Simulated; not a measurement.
CoC₄O₄F⁺, that is CoF(CO)4 with one electron fewer. The state is a doublet with charge 1. Geometry r2SCAN-D4/def2-SVP, that of the neutral singlet; atoms count from 1.

Cartesian coordinates in Å:
```
Co 0.0120 0.0418 -0.0564
F 0.3266 1.1305 -1.5311
C -0.2855 -0.9874 1.3379
O -0.4793 -1.6575 2.2457
C -1.4134 -0.5240 -1.0392
O -2.2585 -0.7789 -1.7634
C -0.1090 1.6294 0.8284
O -0.1565 2.6910 1.2458
C 1.6637 -0.6167 -0.4514
O 2.6998 -0.9282 -0.8163
```

Problem. Estimate the Mulliken populations from the PBE0/def2-TZVP orbitals of the program.

Solution. 
```csv
atom,charge (e),spin (α − β),d electrons
Co1,0.49,0.94,7.50
F2,-0.31,0.00,–
C3,0.09,-0.03,–
O4,0.07,0.00,–
C5,0.12,-0.02,–
O6,0.09,0.04,–
C7,0.12,-0.03,–
O8,0.09,0.04,–
C9,0.17,0.07,–
O10,0.08,-0.01,–
```
Mulliken values depend strongly on the basis.

Problem. Where does the spin sit?

Solution. Summed by element: Co 0.94, F 0.00, C -0.01, O 0.06, of 1 unpaired in all. Largest on single atoms: Co1 0.94, C9 0.07, O8 0.04.

Problem. And the Mayer bond orders between heavy atoms (over 0.3)?

Solution. Co1–F2 0.93 (1.86 Å); Co1–C3 0.81 (1.76 Å); Co1–C5 0.67 (1.82 Å); Co1–C7 0.66 (1.82 Å); Co1–C9 0.79 (1.82 Å); C3–O4 2.47 (1.14 Å); C5–O6 2.50 (1.14 Å); C7–O8 2.50 (1.14 Å); C9–O10 2.49 (1.14 Å).
